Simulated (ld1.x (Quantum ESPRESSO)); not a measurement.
**BLYP TM dataset for chromium, scalar-relativistic all-electron reference.**

ld1.x (Quantum ESPRESSO) 7.5 was run on this input:

```
&input
   title='Cr', zed=24., rel=1, dft='BLYP', iswitch=3,
   config='[Ar] 3d5 4s0 4p1',
   nld=3, rlderiv=1.15, eminld=-8.0, emaxld=5.0, deld=0.04
 /
 &inputp
   pseudotype=2, tm=.true., lloc=-1, rcloc=0.80,
   nlcc=.true.,
   file_pseudopw='Cr.UPF', file_wfcaegen='ae.wfc', file_wfcncgen='nc.wfc', file_beta='beta', file_chi='chi'
 /
3
3S  1  0   2.00   0.00  0.90  0.90  0.0
3P  2  1   6.00   0.00  1.05  1.05  0.0
3D  3  2   5.00   0.00  1.00  1.00  0.0
 &test
   configts(1)='3s2 3p6 3d5 4s0 4p1'
 /
```

Command:

```bash
ld1.x < Cr.in > Cr.out
```

Resulting log (shortened: banner, matrices, multipoles, cross overlaps and the repeated all-electron block are left out):

```
Program LD1 v.7.5
     --------------------------- All-electron run ----------------------------

     Cr
     scalar relativistic calculation

     atomic number is 24.00
     dft =BLYP   lsd =0 sic =0 latt =0  beta=0.20 tr2=1.0E-14
     Exchange-correlation= BLYP
                           (   1   3   1   3   0   0   0)
     mesh =1183 r(mesh) =  99.18097 a.u. xmin = -7.00 dx = 0.01250
     1 Ry =  13.60569312 eV, c = 137.03599908

     n l     nl                  e(Ry)          e(Ha)          e(eV)
     1 0     1S 1( 2.00)      -432.5045      -216.2523     -5884.5240
     2 0     2S 1( 2.00)       -49.1323       -24.5661      -668.4786
     2 1     2P 1( 6.00)       -41.3248       -20.6624      -562.2529
     3 0     3S 1( 2.00)        -5.5236        -2.7618       -75.1526
     3 1     3P 1( 6.00)        -3.4316        -1.7158       -46.6893
     3 2     3D 1( 5.00)        -0.3093        -0.1546        -4.2080
     4 0     4S 1( 0.00)        -0.3639        -0.1819        -4.9505
     4 1     4P 1( 1.00)        -0.1214        -0.0607        -1.6511

     final scf error:  6.7E-15 reached in  35 iterations

     Etot =   -2101.418163 Ry,   -1050.709082 Ha,  -28591.250650 eV

     Ekin =    2122.812183 Ry,    1061.406092 Ha,   28882.331121 eV
     Encl =   -5011.931786 Ry,   -2505.965893 Ha,  -68190.805837 eV
     Eh   =     885.445002 Ry,     442.722501 Ha,   12047.092977 eV
     Exc  =     -97.743562 Ry,     -48.871781 Ha,   -1329.868911 eV

     normalization and overlap integrals

     s(1S/1S) =  1.000000  <r> =   0.0636  <r2> =    0.0054  r(max) =   0.0417
     s(2S/2S) =  1.000000  <r> =   0.2932  <r2> =    0.1016  r(max) =   0.2428
     s(2P/2P) =  1.000000  <r> =   0.2598  <r2> =    0.0831  r(max) =   0.1988
     s(3S/3S) =  1.000000  <r> =   0.9023  <r2> =    0.9414  r(max) =   0.7764
     s(3P/3P) =  1.000000  <r> =   0.9666  <r2> =    1.1055  r(max) =   0.7961
     s(3D/3D) =  1.000000  <r> =   1.4730  <r2> =    3.0649  r(max) =   0.8369
     s(4S/4S) =  1.000000  <r> =   3.3066  <r2> =   12.7267  r(max) =   2.6763
     s(4P/4P) =  1.000000  <r> =   4.8578  <r2> =   28.2070  r(max) =   3.7041

     ------------------------ End of All-electron run ------------------------

     --------------------- Generating NC pseudopotential ---------------------

      Generating local potential from pseudized AE potential:
      Matching radius rcloc =   0.8000

      Local pseudo, rcloc= 0.796 Estimated cut-off energy=    38.57 Ry

      Computing core charge for nlcc:

       r > 0.45 : true rho core
       r < 0.45 : rho core = a sin(br)/r    a=  33.75  b=   5.91

      Integrated core pseudo-charge :   4.41

      Wfc   3S  rcut= 0.902  Using Troullier-Martins method

      Wfc   3P  rcut= 1.048  Using Troullier-Martins method

      Wfc   3D  rcut= 0.997  Using Troullier-Martins method

     ------------------- End of pseudopotential generation -------------------

     Computing logarithmic derivative in   1.15110
     Computing logarithmic derivative in   1.15110
     Computing the partial wave expansion
     R is outside the sphere for l=    0 j= 0.00
     R is outside the sphere for l=    1 j= 0.00
     R is outside the sphere for l=    2 j= 0.00

     ---------------------- Testing the pseudopotential ----------------------

     Cr
     scalar relativistic calculation

     atomic number is 24.00   valence charge is 14.00
     dft =BLYP   lsd =0 sic =0 latt =0  beta=0.20 tr2=1.0E-14
     mesh =1183 r(mesh) =  99.18097 xmin = -7.00 dx = 0.01250

     n l     nl             e AE (Ry)        e PS (Ry)    De AE-PS (Ry)
     1 0     3S   1( 2.00)       -5.52361       -5.52374        0.00013
     2 1     3P   1( 6.00)       -3.43160       -3.43166        0.00006
     3 2     3D   1( 5.00)       -0.30928       -0.30924       -0.00004
     2 0     4S   1( 0.00)       -0.36385       -0.37327        0.00941  !
     3 1     4P   1( 1.00)       -0.12135       -0.12190        0.00055

     eps = 4.6E-15  iter = 16

     Etot =   -2101.418163 Ry,   -1050.709082 Ha,  -28591.250650 eV
     Etotps =  -183.686933 Ry,     -91.843467 Ha,   -2499.188045 eV

     Ekin =      87.998615 Ry,      43.999307 Ha,    1197.282148 eV
     Encl =    -403.814026 Ry,    -201.907013 Ha,   -5494.169710 eV
     Ehrt =     145.101103 Ry,      72.550551 Ha,    1974.201074 eV
     Ecxc =     -31.859936 Ry,     -15.929968 Ha,    -433.476511 eV
     (Ecc =     -10.458750 Ry,      -5.229375 Ha,    -142.298546 eV)
     Epseu=      18.887311 Ry,       9.443655 Ha,     256.974953 eV

     ---------------------- End of pseudopotential test ----------------------
```

ld1.x takes every shell without a wave as core, so the model core holds the 4p electrons as well and exchange and correlation see them twice. This cancels in the reference configuration, but the file is broken for other ones, and its errors say nothing about a proper core correction.

Generation and configuration tests took about 1.5 s on one core of a shared server CPU.
